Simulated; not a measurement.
Results of a calculation; reference values are marked as such.
No4+, 98 electrons, occupied as [Rn] 5f12.

Code: a radial shooting solver on a logarithmic mesh with Libxc functionals. Model: scalar-relativistic Kohn-Sham, RPBE, spin-polarised, spherical densities, finite nucleus; open shells are filled with parallel spins first (spin-orbit coupling, left out, can overturn this in heavy ions); Fermi nuclear charge, rms radius 5.9 fm (estimated from 0.836 A^(1/3) + 0.57 fm).

Energy parts (eV):
total: -994282.17
kinetic: 1228764.96
electron-nucleus: -2567431.93
Hartree: 359916.19
exchange-correlation: -15531.38

Orbitals (lengths in bohr, moments of r in powers of bohr; <r^-3> diverges for s and p1/2):
| orbital | occ. | eigenvalue (eV) | <r^2> | <r> | <1/r> | <r^-3> |
|---|---|---|---|---|---|---|
| 1s down | 1 | -149992.4 | 0.0001927 | 0.01161 | 149.8 | - |
| 1s up | 1 | -149992.4 | 0.0001927 | 0.01161 | 149.8 | - |
| 2s up | 1 | -29264.50 | 0.002837 | 0.04870 | 35.39 | - |
| 2s down | 1 | -29264.49 | 0.002837 | 0.04870 | 35.39 | - |
| 2p up | 3 | -23306.19 | 0.002706 | 0.04692 | 27.63 | 74710 |
| 2p down | 3 | -23306.18 | 0.002706 | 0.04692 | 27.63 | 74710 |
| 3s up | 1 | -7658.878 | 0.01824 | 0.1261 | 12.89 | - |
| 3s down | 1 | -7658.543 | 0.01824 | 0.1261 | 12.89 | - |
| 3p up | 3 | -6042.448 | 0.02052 | 0.1329 | 10.75 | 18890 |
| 3p down | 3 | -6042.087 | 0.02052 | 0.1329 | 10.75 | 18890 |
| 3d up | 5 | -4858.812 | 0.01727 | 0.1216 | 9.832 | 1885 |
| 3d down | 5 | -4858.525 | 0.01727 | 0.1216 | 9.832 | 1885 |
| 4s up | 1 | -2097.504 | 0.08240 | 0.2702 | 5.651 | - |
| 4s down | 1 | -2097.296 | 0.08240 | 0.2702 | 5.651 | - |
| 4p up | 3 | -1571.829 | 0.09937 | 0.2959 | 4.814 | 5242 |
| 4p down | 3 | -1571.662 | 0.09936 | 0.2959 | 4.814 | 5241 |
| 4d up | 5 | -1120.648 | 0.1073 | 0.3056 | 4.338 | 486.4 |
| 4d down | 5 | -1120.458 | 0.1073 | 0.3056 | 4.338 | 486.3 |
| 4f up | 7 | -670.3962 | 0.1005 | 0.2945 | 3.997 | 112.8 |
| 4f down | 7 | -670.0813 | 0.1005 | 0.2944 | 3.997 | 112.8 |
| 5s up | 1 | -523.2401 | 0.3326 | 0.5455 | 2.627 | - |
| 5s down | 1 | -522.2809 | 0.3322 | 0.5452 | 2.629 | - |
| 5p up | 3 | -353.6738 | 0.4321 | 0.6205 | 2.219 | 1376 |
| 5p down | 3 | -352.4667 | 0.4315 | 0.6201 | 2.221 | 1379 |
| 5d up | 5 | -197.4505 | 0.5768 | 0.7130 | 1.871 | 108.3 |
| 5d down | 5 | -196.0905 | 0.5764 | 0.7127 | 1.873 | 108.5 |
| 6s up | 1 | -110.9214 | 1.543 | 1.176 | 1.133 | - |
| 6s down | 1 | -109.8339 | 1.552 | 1.180 | 1.130 | - |
| 6p up | 3 | -69.8490 | 2.381 | 1.459 | 0.8868 | 229.6 |
| 6p down | 3 | -69.1105 | 2.403 | 1.465 | 0.8818 | 226.2 |
| 5f up | 7 | -54.5563 | 1.123 | 0.9709 | 1.353 | 14.58 |
| 5f down | 5 | -53.2605 | 1.137 | 0.9759 | 1.349 | 14.50 |

The highest occupied level is 5f down at -53.261 eV. Spin moment in Bohr magnetons: 2. The spin density at the nucleus is -7.14 e/bohr^3 (1s 0.02, 2s -1.96, 3s -14.54, 4s 13.79, 5s -41.76, 6s 37.30). Summed over all electrons, <r^2> = 43.61 bohr^2, which gives a Langevin (diamagnetic) susceptibility term of -34.5 x 10^-6 cm^3/mol. The density falls to 0.001 e/bohr^3 at r = 3.10 bohr. The electron density at the nucleus is 1.638e+07 e/bohr^3 (large components only). For comparison, the ionisation energy in NIST's Atomic Spectra Database is 60 eV (theoretical). In exact Kohn-Sham theory the highest level is minus the ionisation energy, but local and semilocal functionals leave it too shallow, through self-interaction and a potential that decays too fast; potentials with the right tail come closer.

Run time: the calculation behind this took 0.34 s of wall time on one thread (processor not recorded).
